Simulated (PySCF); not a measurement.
**What settings do to a single point of Pb(CH3)2**

The sound run of Pb(CH3)2 (singlet) uses PySCF 2.14.0, RKS TPSS, Pb def2-SVP with ECP60, C def2-SVP, H def2-SVP; non-relativistic Hamiltonian with scalar-relativistic core potentials where named; density fitting; no spin-orbit coupling, grid (50, 194), threshold 1e-8 Eh and 55 cycles, at the relaxed geometry:

```xyz
9

Pb    0.0000    0.0000   -0.7902
C     1.6710    0.0000    0.8438
H     2.6840    0.0000    0.4060
H     1.5480    0.8936    1.4849
H     1.5480   -0.8936    1.4849
C    -1.6710    0.0000    0.8438
H    -2.6840    0.0000    0.4060
H    -1.5480   -0.8936    1.4849
H    -1.5480    0.8936    1.4849
```

There Pb1 has a Mulliken charge of 0.44 e and the dipole about the centre of mass is 0.67 D. Each run below changes one thing and starts from free metal ions and neutral atoms unless it says otherwise; with 55 cycles, smearing, a level shift and second-order steps follow where DIIS fails, and their cycles count. Energy shifts count from the sound run.

| change | outcome | cycles | energy shift (eV) | largest force component (eV/Å) | charge on Pb1 (e) | dipole about the centre of mass (D) |
| --- | --- | --- | --- | --- | --- | --- |
| cycle limit 3 | not converged | 3 | – | – | – | – |
| all coordinates × 1.12 | converged | 12 | 1.86 | 2.72 | 0.52 | 2.14 |
| threshold 1e-05 | converged | 8 | 0.0000 | 0.01 | 0.44 | 0.68 |

Task: How does the run with this change end: grid (15, 26)?

Result: outcome converged, cycles 11, energy shift (eV) 2.86, largest force component (eV/Å) 1.30, charge on Pb1 (e) 0.43, dipole about the centre of mass (D) 1.11.

Unsound on purpose, so not properties of the compound: grid (15, 26).

Forces carry noise of the integration grid, about 0.01 to 0.03 eV/Å.

No frequency check is given that shows the relaxed geometry to be a minimum.

Timing: 6 timed runs behind this (inputs of 9 atoms; 1 unconverged or failed) lasted 1.1 to 38 s of wall time each (median 4.2 s), on 2 threads of Arm Neoverse V1. The hosts were shared, so the times are rough.
